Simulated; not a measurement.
The numbers below are computed, except where a source is named.
Species: Lu V. Configuration: [Xe] 4f13.

Code: a radial shooting solver on a logarithmic mesh with Libxc functionals. Model: Dirac Kohn-Sham, SOGGA, spin-unpolarised, spherical densities, finite nucleus; open shells are shared between the two j in proportion to 2j + 1; Fermi nuclear charge, rms radius 5.37 fm.

Energy parts (eV):
| part | energy |
|---|---|
| total | -396496.89 |
| kinetic | 441820.20 |
| electron-nucleus | -982821.04 |
| Hartree | 152544.63 |
| exchange-correlation | -8040.67 |

Orbitals (lengths in bohr, moments of r in powers of bohr; r(max) is where P^2 peaks):
| orbital | occ. | eigenvalue (eV) | <r^4> | <1/r> | r(max) | <r> | small-component weight |
|---|---|---|---|---|---|---|---|
| 1s1/2 | 2 | -63167.68 | 7.083e-07 | 82.16 | 0.01214 | 0.01933 | 7.11e-02 |
| 2s1/2 | 2 | -10787.54 | 0.0001077 | 19.88 | 0.06952 | 0.08127 | 1.60e-02 |
| 2p1/2 | 2 | -10301.21 | 0.00006538 | 19.85 | 0.05193 | 0.06742 | 1.61e-02 |
| 2p3/2 | 4 | -9184.449 | 0.00009209 | 16.96 | 0.05846 | 0.07503 | 1.46e-02 |
| 3s1/2 | 2 | -2482.921 | 0.004031 | 7.288 | 0.1961 | 0.2123 | 5.21e-03 |
| 3p1/2 | 2 | -2267.261 | 0.003585 | 7.206 | 0.1839 | 0.2021 | 5.16e-03 |
| 3p3/2 | 4 | -2029.111 | 0.004623 | 6.461 | 0.1974 | 0.2163 | 4.75e-03 |
| 3d3/2 | 4 | -1662.008 | 0.003190 | 6.351 | 0.1552 | 0.1899 | 4.63e-03 |
| 3d5/2 | 6 | -1610.002 | 0.003449 | 6.172 | 0.1589 | 0.1943 | 4.52e-03 |
| 4s1/2 | 2 | -533.3444 | 0.09672 | 3.057 | 0.4465 | 0.4776 | 1.70e-03 |
| 4p1/2 | 2 | -445.4373 | 0.1071 | 2.948 | 0.4473 | 0.4844 | 1.61e-03 |
| 4p3/2 | 4 | -391.0094 | 0.1386 | 2.688 | 0.4760 | 0.5170 | 1.45e-03 |
| 4d3/2 | 4 | -246.1915 | 0.1855 | 2.469 | 0.4754 | 0.5393 | 1.27e-03 |
| 4d5/2 | 6 | -236.2213 | 0.2015 | 2.406 | 0.4846 | 0.5506 | 1.22e-03 |
| 5s1/2 | 2 | -105.4306 | 3.151 | 1.172 | 1.033 | 1.144 | 3.67e-04 |
| 5p1/2 | 2 | -80.0866 | 4.814 | 1.051 | 1.113 | 1.259 | 3.01e-04 |
| 5p3/2 | 4 | -72.3465 | 6.355 | 0.9662 | 1.194 | 1.350 | 2.64e-04 |
| 4f5/2 | 5.57143 | -58.3055 | 0.8451 | 1.900 | 0.4626 | 0.6772 | 8.12e-04 |
| 4f7/2 | 7.42857 | -56.6936 | 0.9098 | 1.872 | 0.4677 | 0.6882 | 7.94e-04 |

The highest occupied level is 4f7/2 at -56.694 eV. For comparison, the ionisation energy in NIST's Atomic Spectra Database is 66.8 eV (semi-empirical). In exact Kohn-Sham theory the highest level is minus the ionisation energy, but local and semilocal functionals leave it too shallow, through self-interaction and a potential that decays too fast; potentials with the right tail come closer.

Beside tabulated values, note that spin-unpolarised runs miss the spin-polarisation part of the exchange energy of open shells.

Run time: the run behind this took 0.17 s on one thread (processor not recorded).
